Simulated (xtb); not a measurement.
Someone meant to run GFN2-xTB (xtb) on C2H6Mg, triplet, geometry from GFN2-xTB (such geometries of metal compounds can be far from the true shape) (a higher spin typed on purpose: for a closed-shell molecule this is an excited state).

Input for xtb:
```
$ xtb mol.xyz --gfn 2 --chrg 0 --uhf 2 --json

# file mol.xyz
9

Mg    0.01226884    0.01246526    0.01748679
C     3.35710188    0.52045531   -2.74587601
H     4.61523960   -1.07095203   -2.45009712
H     4.25158261    2.30561391   -2.28128274
H     2.55752472    0.52856091   -4.63373293
C    -3.37078771   -0.53436022    2.72636962
H    -4.28494768   -2.28363899    2.17163687
H    -4.59800502    1.08846254    2.47466157
H    -2.60650548   -0.63419995    4.62601134
```

It wrote (shortened):

```
   ID    Z sym.   atoms
    1   12 Mg     1
    2    6 C      2, 6
    3    1 H      3-5, 7-9

           -------------------------------------------------
          |                Calculation Setup                |
           -------------------------------------------------

molecular fragmentation (1/2 indicates fragments):
122222222
# atoms in fragment 1/2:     1     8
 fragment masses (1/2) :       24.31       30.07
CMA distance (Bohr)    :   0.076
constraining FC (au)   :  0.0500

           -------------------------------------------------
          |                 G F N 2 - x T B                 |
           -------------------------------------------------

          ...................................................
          :                      SETUP                      :
          :.................................................:
          :  # basis functions                  24          :
          :  # atomic orbitals                  23          :
          :  # shells                           13          :
          :  # electrons                        16          :
          :  max. iterations                   250          :
          :  Hamiltonian                  GFN2-xTB          :
          :  restarted?                      false          :
          :  GBSA solvation                  false          :
          :  PC potential                    false          :
          :  electronic temp.          300.0000000     K    :
          :  accuracy                    1.0000000          :
          :  -> integral cutoff          0.2500000E+02      :
          :  -> integral neglect         0.1000000E-07      :
          :  -> SCF convergence          0.1000000E-05 Eh   :
          :  -> wf. convergence          0.1000000E-03 e    :
          :  Broyden damping             0.4000000          :
          :  net charge                          0          :
          :  unpaired electrons                  2          :
          ...................................................

 iter      E             dE          RMSdq      gap      omega  full diag
   1      3.8844357  0.388444E+01  0.227E+01    0.89       0.0  T
   2     -2.3070594 -0.619150E+01  0.197E+01    0.00       1.0  T
   3     -5.9071995 -0.360014E+01  0.826E+00    0.00       1.0  T
   4     -5.9187481 -0.115486E-01  0.735E+00    0.02       1.0  T
   5     -5.9626321 -0.438840E-01  0.728E+00    0.05       1.0  T
[...]
         :: total energy              -6.914484619580 Eh    ::
[...]
     2   6 C        0.000    -0.151    56.044    13.158
     3   1 H        0.000    -0.022     8.654     5.379
     4   1 H        0.000    -0.022     8.643     5.376
     5   1 H        0.000    -0.022     8.665     5.382
     6   6 C        0.000    -0.151    56.044    13.158
     7   1 H        0.000    -0.022     8.665     5.382
     8   1 H        0.000    -0.022     8.654     5.379
     9   1 H        0.000    -0.022     8.643     5.376

 Mol. C6AA /au·bohr⁶  :       3183.224829
 Mol. C8AA /au·bohr⁸  :     138148.515188
 Mol. α(0) /au        :        130.709149

Wiberg/Mayer (AO) data.
largest (>0.10) Wiberg bond orders for each atom

 ---------------------------------------------------------------------------
     #   Z sym  total        # sym  WBO       # sym  WBO       # sym  WBO
 ---------------------------------------------------------------------------
     1  12 Mg   0.368 --     2 C    0.184     6 C    0.184
     2   6 C    2.676 --     4 H    0.831     3 H    0.830     5 H    0.830
                             1 Mg   0.184
     3   1 H    0.915 --     2 C    0.830
     4   1 H    0.915 --     2 C    0.831
     5   1 H    0.915 --     2 C    0.830
     6   6 C    2.675 --     9 H    0.831     8 H    0.830     7 H    0.830
                             1 Mg   0.184
     7   1 H    0.915 --     6 C    0.830
     8   1 H    0.915 --     6 C    0.830
     9   1 H    0.915 --     6 C    0.831
 ---------------------------------------------------------------------------

Topologies differ in total number of bonds
Writing topology from bond orders to xtbtopo.mol

molecular dipole:
                 x           y           z       tot (Debye)
 q only:        0.018       0.018       0.026
   full:        0.017       0.017       0.024       0.085
molecular quadrupole (traceless):
                xx          xy          yy          xz          yz          zz
 q only:      -12.189      -4.364      14.959      22.638       3.549      -2.770
  q+dip:      -10.969      -3.927      13.461      20.371       3.194      -2.493
   full:      -11.476      -4.109      14.084      21.313       3.341      -2.608

           -------------------------------------------------
          | TOTAL ENERGY               -6.914484619580 Eh   |
          | GRADIENT NORM               0.133478352096 Eh/α |
          | HOMO-LUMO GAP               0.826338830600 eV   |
           -------------------------------------------------

normal termination of xtb
```

Find the mistake and give the fix.

Coordinates in bohr were typed where the program reads ångström. The run ends without an error, but with the wrong result: -6.91448 Eh against -7.70854 Eh for the correct input (498.3 kcal/mol). Signs: gap 0.83 eV in place of 5.94 eV; gradient norm 0.133 Eh/bohr in place of 0.000 Eh/bohr. Mend: convert the coordinates to ångström or declare the unit.
```diff
-Mg    0.01226884    0.01246526    0.01748679
-C     3.35710188    0.52045531   -2.74587601
-H     4.61523960   -1.07095203   -2.45009712
-H     4.25158261    2.30561391   -2.28128274
-H     2.55752472    0.52856091   -4.63373293
-C    -3.37078771   -0.53436022    2.72636962
-H    -4.28494768   -2.28363899    2.17163687
-H    -4.59800502    1.08846254    2.47466157
-H    -2.60650548   -0.63419995    4.62601134
+Mg     0.00649239     0.00659633     0.00925361
+C      1.77650181     0.27541309    -1.45305501
+H      2.44227962    -0.56672341    -1.29653556
+H      2.24984063     1.22007834    -1.20720284
+H      1.35338380     0.27970239    -2.45206587
+C     -1.78374404    -0.28277125     1.44273267
+H     -2.26749666    -1.20844971     1.14918074
+H     -2.43315947     0.57598957     1.30953451
+H     -1.37930330    -0.33560416     2.44797978
```
